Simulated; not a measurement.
The same ligand exchange along the group F, Cl, Br, I.

Isolated molecules relaxed with PBE0-D4/def2-TZVP; ΔE leaves out vibrations. CCSD(T)/CBS is the MP2 limit (def2-TZVPP, def2-QZVPP) plus CCSD(T) − MP2 in def2-TZVPP, frozen cores. This one scheme is used for every species. Elements past krypton have def2 core potentials. For Br, I, In outer-core shells are correlated without core-valence functions, which leaves a few kJ/mol of doubt a bond. Scalar relativity is left out up to krypton. One conformer a species, not always the lowest.

| reaction | HF/CBS(def2) (kcal/mol) |
| --- | --- |
| `[F][InH2]` + `C[S][AlH][OH]` → `C[S][AlH][O][InH2]` + H–F | 7.5 |
| `[Cl][InH2]` + `C[S][AlH][OH]` → `C[S][AlH][O][InH2]` + HCl | 21.7 |
| `[Br][InH2]` + `C[S][AlH][OH]` → `C[S][AlH][O][InH2]` + HBr | 26.2 |
| `[InH2][I]` + `C[S][AlH][OH]` → `C[S][AlH][O][InH2]` + HI | 27.7 |

(1) Give the CCSD(T)/CBS values in the same order. (An estimate is asked.)

Largest T1 diagnostic: 0.016, for `[F][InH2]`.

Answers

(1) The calculation gave: 3.8, 17.2, 21.7, 24.4 kcal/mol.

Wall-clock times of runs on species here (2 to 11 atoms): PBE0-D4/def2-TZVPP single point (10 runs), 0.15 to 4.7 s each; MP2/def2-QZVPP single point (3 runs), 5.5 to 31 s each. They ran on 2 to 4 threads of various AMD EPYC, Arm Neoverse and Intel Xeon processors (where recorded). Some hosts were shared with other jobs. The program was a development build.
